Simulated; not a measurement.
Computed with an electronic-structure code on PBE0-D4/def2-TZVP structures; ΔE is electronic, products minus reactants. CCSD(T)/CBS adds triple-zeta CCSD(T) − MP2 to the extrapolated MP2 energy (def2 sets, frozen cores). DFT in def2-TZVPP. def2 core potentials past Kr. For Ga, Ge, Te outer-core shells are correlated without core-valence functions, which leaves a few kJ/mol of doubt a bond. Scalar relativity is left out up to krypton.

Reaction (redistribution): `[GaH2][GeH2][TeH]` + `C#CC([SiH3])[SiH3]` → `C#[C][GeH2][GaH2]` + `[SiH3]C([SiH3])[TeH]`

`[GaH2][GeH2][TeH]`:

```xyz
8

Ga   -1.454    0.982    0.761
Ge    0.232   -0.655    0.075
Te    1.844    0.560   -1.515
H    -1.163    2.510    0.557
H    -2.808    0.503    1.394
H     1.033   -1.205    1.274
H    -0.363   -1.869   -0.665
H     2.679   -0.826   -1.880
```

`C#CC([SiH3])[SiH3]`:

Cartesian coordinates in Å:
```
C -1.993 1.162 1.188
C -1.274 0.533 0.457
C -0.359 -0.202 -0.380
Si 0.906 0.983 -1.140
Si 0.469 -1.573 0.626
H -2.641 1.714 1.826
H -0.895 -0.683 -1.209
H 0.206 2.031 -1.925
H 1.811 0.215 -2.036
H 1.701 1.613 -0.058
H 1.264 -0.967 1.722
H -0.564 -2.475 1.195
H 1.369 -2.352 -0.266
```

`C#[C][GeH2][GaH2]`:

Cartesian coordinates in Å:
```
C -1.566 -0.358 1.920
C -0.747 -0.625 1.075
Ge 0.541 -0.898 -0.308
Ga 0.730 1.332 -1.301
H -2.288 -0.142 2.674
H 1.818 -1.434 0.361
H -0.016 -1.990 -1.238
H -0.236 1.755 -2.464
H 1.763 2.361 -0.718
```

`[SiH3]C([SiH3])[TeH]`:

Z-matrix (Å, degrees):
```
Si
C 1 1.875
H 1 1.489 2 110.5
H 1 1.488 2 109.7 3 119.7
H 1 1.485 2 109.5 3 -120.0
Si 2 1.872 1 112.3 3 167.4
Te 2 2.154 1 107.6 3 46.2
H 2 1.093 1 109.8 3 -70.5
H 6 1.490 2 109.8 1 59.5
H 6 1.485 2 109.5 1 -60.5
H 6 1.487 2 110.3 1 179.2
H 7 1.662 2 94.6 1 146.6
```

| level | ΔE (kJ/mol) |
| --- | --- |
| r2SCAN-D4 | 71.9 |
| ωB97X-V | 65.9 |

(1) What does CCSD(T)/CBS give? (Best estimate.)

Largest T1 diagnostic among the species: 0.013.

Results:

(1) The calculation gave: +54.9 kJ/mol. The listed levels differ from it by 17.0, 11.0 kJ/mol.

In def2-TZVPP, CCSD(T) changes the Hartree–Fock value by −23.4 kJ/mol (the triples alone add −3.5 kJ/mol) and MP2 changes it by −21.9 kJ/mol. The D4 term adds −4.6 kJ/mol with B3LYP and −2.1 kJ/mol with PBE0; it sums over pairs of atoms, weighted by their polarisabilities, and B3LYP, whose exchange is more repulsive, gets the larger term.

CCSD(T)/CBS has its own doubt, a few kJ/mol and more with outer-core shells, so smaller differences from it don't rank the levels.

B3LYP here is the variant with VWN-RPA as its local correlation; programs differ in this.

Wall times of runs on species here (8 to 13 atoms): PBE0-D4/def2-TZVPP single point (4 runs), 2.7 to 5 s each; r2SCAN-D4/def2-TZVPP single point (4 runs), 3.7 to 8 s each; wB97X-V/def2-TZVPP single point (4 runs), 7 to 13 s each; PBE0-D4/def2-TZVP relaxation (4 runs), 24 to 83 s each; PBE0-D4/def2-TZVP vibrational analysis (2 runs), 2 to 2.8 min each; CCSD(T)/def2-TZVPP single point (4 runs), 2 to 5.2 min each. They ran on 4 threads of Arm Neoverse V1 or Arm Neoverse V2. The hosts were shared, so the times are rough. The program was a development build.
